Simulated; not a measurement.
Molecular dynamics of C

Input:

```yaml
accuracy: low
crystal:
  lattice:
    - [7.398, 0.0, 0.0]
    - [-3.699, 6.406856, 0.0]
    - [0.0, 0.0, 12.0]
  atoms:
    - { symbol: C, position: [0.0, 0.0, 0.08333333] }
    - { symbol: C, position: [0.22222222, 0.11111111, 0.08333333] }
    - { symbol: C, position: [0.0, 0.33333333, 0.08333333] }
    - { symbol: C, position: [0.22222222, 0.44444444, 0.08333333] }
    - { symbol: C, position: [0.0, 0.66666666, 0.08333333] }
    - { symbol: C, position: [0.22222222, 0.77777777, 0.08333333] }
    - { symbol: C, position: [0.33333333, 0.0, 0.08333333] }
    - { symbol: C, position: [0.55555556, 0.11111111, 0.08333333] }
    - { symbol: C, position: [0.33333333, 0.33333333, 0.08333333] }
    - { symbol: C, position: [0.55555556, 0.44444444, 0.08333333] }
    - { symbol: C, position: [0.33333333, 0.66666666, 0.08333333] }
    - { symbol: C, position: [0.55555555, 0.77777777, 0.08333333] }
    - { symbol: C, position: [0.66666667, 0.0, 0.08333333] }
    - { symbol: C, position: [0.88888889, 0.11111111, 0.08333333] }
    - { symbol: C, position: [0.66666667, 0.33333333, 0.08333333] }
    - { symbol: C, position: [0.88888889, 0.44444444, 0.08333333] }
    - { symbol: C, position: [0.66666667, 0.66666666, 0.08333333] }
    - { symbol: C, position: [0.88888889, 0.77777777, 0.08333333] }
basis:
  ecutwfc: 420.0
kpoints:
  mp_grid: { grid: [2, 2, 1] }
hamiltonian:
  xc: pbe
  dispersion: d3bj
scf:
  occupations: { method: fermi_dirac, width: 0.05 }
  lower_state_search: "off"
md:
  timestep: 1
  n_steps: 80
  ensemble: nvt_nose_hoover
  temperature: 300.0
  initial_velocities: maxwell_boltzmann
  seed: 448317
  nose_hoover: { tau: 200.0, chain_length: 5 }
```

Launched with:

```bash
$ dft run input.yaml --threads 1 --pin off --max-ram 3072MiB --backend cpu --events-out ev --progress --plain --runs-dir out
```

It starts from a relaxed structure.

Output, in part (one step line in 3):

```
md step     0: t =     0.00 fs  T =   300.0 K  F+E_penalty+E_count = -4518.12272500 eV  E_kin = 0.659226 eV  conserved = -4517.46349900 eV  (7 SCF iters)
md step     3: t =     3.00 fs  T =   211.2 K  F+E_penalty+E_count = -4517.92508209 eV  E_kin = 0.464047 eV  conserved = -4517.46104143 eV  (8 SCF iters)
md step     6: t =     6.00 fs  T =    88.3 K  F+E_penalty+E_count = -4517.65155643 eV  E_kin = 0.193999 eV  conserved = -4517.45760553 eV  (4 SCF iters)
md step     9: t =     9.00 fs  T =   113.6 K  F+E_penalty+E_count = -4517.70927632 eV  E_kin = 0.249614 eV  conserved = -4517.45980010 eV  (3 SCF iters)
md step    12: t =    12.00 fs  T =   177.9 K  F+E_penalty+E_count = -4517.85289720 eV  E_kin = 0.390847 eV  conserved = -4517.46243078 eV  (4 SCF iters)
md step    15: t =    15.00 fs  T =   140.0 K  F+E_penalty+E_count = -4517.76724603 eV  E_kin = 0.307658 eV  conserved = -4517.46030193 eV  (6 SCF iters)
md step    18: t =    18.00 fs  T =    95.9 K  F+E_penalty+E_count = -4517.66869218 eV  E_kin = 0.210769 eV  conserved = -4517.45892319 eV  (5 SCF iters)
md step    21: t =    21.00 fs  T =   127.4 K  F+E_penalty+E_count = -4517.73907148 eV  E_kin = 0.279892 eV  conserved = -4517.46052548 eV  (4 SCF iters)
md step    24: t =    24.00 fs  T =   159.0 K  F+E_penalty+E_count = -4517.80860806 eV  E_kin = 0.349454 eV  conserved = -4517.46105599 eV  (3 SCF iters)
md step    27: t =    27.00 fs  T =   161.3 K  F+E_penalty+E_count = -4517.81165453 eV  E_kin = 0.354418 eV  conserved = -4517.45982068 eV  (3 SCF iters)
md step    30: t =    30.00 fs  T =   187.6 K  F+E_penalty+E_count = -4517.86941070 eV  E_kin = 0.412201 eV  conserved = -4517.46060966 eV  (9 SCF iters)
md step    33: t =    33.00 fs  T =   190.9 K  F+E_penalty+E_count = -4517.87684677 eV  E_kin = 0.419581 eV  conserved = -4517.46166019 eV  (6 SCF iters)
md step    36: t =    36.00 fs  T =   133.8 K  F+E_penalty+E_count = -4517.74825065 eV  E_kin = 0.293998 eV  conserved = -4517.45954375 eV  (4 SCF iters)
md step    39: t =    39.00 fs  T =   117.4 K  F+E_penalty+E_count = -4517.71134582 eV  E_kin = 0.257938 eV  conserved = -4517.45942228 eV  (3 SCF iters)
md step    42: t =    42.00 fs  T =   153.6 K  F+E_penalty+E_count = -4517.79141189 eV  E_kin = 0.337449 eV  conserved = -4517.46087415 eV  (4 SCF iters)
md step    45: t =    45.00 fs  T =   158.4 K  F+E_penalty+E_count = -4517.80120888 eV  E_kin = 0.348026 eV  conserved = -4517.46124463 eV  (5 SCF iters)
md step    48: t =    48.00 fs  T =   108.3 K  F+E_penalty+E_count = -4517.68866032 eV  E_kin = 0.238014 eV  conserved = -4517.45974312 eV  (5 SCF iters)
md step    51: t =    51.00 fs  T =    95.6 K  F+E_penalty+E_count = -4517.65880810 eV  E_kin = 0.210013 eV  conserved = -4517.45867728 eV  (5 SCF iters)
md step    54: t =    54.00 fs  T =   169.0 K  F+E_penalty+E_count = -4517.82155872 eV  E_kin = 0.371426 eV  conserved = -4517.46118001 eV  (3 SCF iters)
md step    57: t =    57.00 fs  T =   202.9 K  F+E_penalty+E_count = -4517.89460620 eV  E_kin = 0.445869 eV  conserved = -4517.46161250 eV  (4 SCF iters)
md step    60: t =    60.00 fs  T =   170.8 K  F+E_penalty+E_count = -4517.81979748 eV  E_kin = 0.375327 eV  conserved = -4517.45918294 eV  (8 SCF iters)
md step    63: t =    63.00 fs  T =   182.7 K  F+E_penalty+E_count = -4517.84480711 eV  E_kin = 0.401414 eV  conserved = -4517.45986947 eV  (5 SCF iters)
md step    66: t =    66.00 fs  T =   221.7 K  F+E_penalty+E_count = -4517.92957129 eV  E_kin = 0.487074 eV  conserved = -4517.46114268 eV  (4 SCF iters)
md step    69: t =    69.00 fs  T =   212.6 K  F+E_penalty+E_count = -4517.90742130 eV  E_kin = 0.467087 eV  conserved = -4517.46142066 eV  (4 SCF iters)
md step    72: t =    72.00 fs  T =   143.3 K  F+E_penalty+E_count = -4517.75165830 eV  E_kin = 0.314984 eV  conserved = -4517.45979405 eV  (4 SCF iters)
md step    75: t =    75.00 fs  T =    96.8 K  F+E_penalty+E_count = -4517.64742020 eV  E_kin = 0.212761 eV  conserved = -4517.45914076 eV  (4 SCF iters)
md step    78: t =    78.00 fs  T =   105.0 K  F+E_penalty+E_count = -4517.66534828 eV  E_kin = 0.230829 eV  conserved = -4517.46023940 eV  (4 SCF iters)
md step    80: t =    80.00 fs  T =   116.3 K  F+E_penalty+E_count = -4517.68886388 eV  E_kin = 0.255537 eV  conserved = -4517.46001280 eV  (8 SCF iters)
```

The run went to its last step. The conserved energy stayed within 0.33 meV per atom of its start (net change 0.19 meV per atom), so the integration is sound. The mean temperature of the second half is 49 % below the set value. A run of 0.08 ps of so small a system gives no equilibrium averages. Limits of this set-up: coarse k mesh, slab without dipole correction, low accuracy level.

Mean squared displacements from the first frame to the last, about the centre of mass: C 0.00 Å².

Last frame:

```xyz
18
Lattice="7.3980 0.0000 0.0000 -3.6990 6.4069 0.0000 0.0000 0.0000 12.0000" Properties=species:S:1:pos:R:3
C -0.013 0.005 0.939
C 1.233 0.695 1.007
C -1.248 2.169 1.034
C -0.021 2.858 1.023
C -2.478 4.271 0.924
C -1.209 5.035 0.930
C 2.474 0.022 1.022
C 3.728 0.713 1.112
C 1.178 2.112 0.985
C 2.475 2.840 0.974
C 0.014 4.266 1.031
C 1.266 4.968 1.020
C 4.937 -0.037 1.043
C 6.161 0.713 0.971
C 3.686 2.134 0.991
C 4.920 2.861 0.956
C 2.474 4.236 1.028
C 3.713 4.989 1.010
```

Time of the run: 6.4 min on 1 thread of Arm Neoverse V2, with other jobs on the host, peak memory 0.71 GiB.
